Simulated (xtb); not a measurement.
Se(I)(SMe) (CH3ISSe), SMILES CS[Se]I. All values are semi-empirical tight-binding results from xtb (GFN2-xTB unless named), good for trends rather than for accurate numbers. Geometry: GFN2-xTB. This is a generated structure with no PubChem entry under its InChIKey; it may be hypothetical. One conformer was computed; it need not be the lowest.

The orbital gap comes out as 2.73 eV, the zero-point energy is 24.4 kcal/mol and the G − E(el) at 298.15 K (modified RRHO) comes out as 3.0 kcal/mol. The static polarisability (D4 model) is 93.9 bohr³. The solvation energy, GFN2-xTB/ALPB(water) comes out as -0.8 kcal/mol and the solvation energy, GFN2-xTB/ALPB(thf) comes out as -7.0 kcal/mol.
